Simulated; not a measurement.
Species: Ho4+. Configuration: [Xe] 4f9. Calculated with a radial shooting solver on a logarithmic mesh with Libxc functionals: scalar-relativistic Kohn-Sham, BLYP, spin-polarised, spherical densities, finite nucleus; open shells are filled with parallel spins first (spin-orbit coupling, left out, can overturn this in heavy ions); Fermi nuclear charge, rms radius 5.2022 fm.

Normalised radial functions P(r) = r R(r), r in bohr:

```
   r/bohr * 4d down, o 5s up, + 5s down (the largest magnitude, 1.44, reaches the edge; | marks zero, & curves that meet)
 0.001487                             *&
 0.002254                             * &
 0.003417                             * &
 0.005179                             *  &
 0.007851                             *  &
   0.0119                             *  &
  0.01804                             |*&
  0.02713                            &|*
  0.04113                         &   |  *
  0.06234                        &    |       *
   0.0945                            &|            *
   0.1433                             |     &        *
   0.2172                             |    &*
   0.3292               *     &       |
    0.495  *                  &       |
   0.7504         *                   |         &
    1.138                      *      |                   &
    1.724                            *|          o+
    2.614                             * &
    3.963                             &
```

4d down: eigenvalue -210.77 eV, 1 radial node at r = 0.250 bohr, <r> = 0.593 bohr, 90 % of the charge inside 0.890 bohr. 5s up: eigenvalue -97.965 eV, 4 radial nodes at r = 0.0251, 0.0995, 0.259, 0.611 bohr, <r> = 1.22 bohr, 90 % of the charge inside 1.75 bohr. 5s down: eigenvalue -95.863 eV, 4 radial nodes at r = 0.0251, 0.0995, 0.259, 0.612 bohr, <r> = 1.23 bohr, 90 % of the charge inside 1.76 bohr.

The calculation behind this took 0.27 s (wall time) on one thread (processor not recorded).
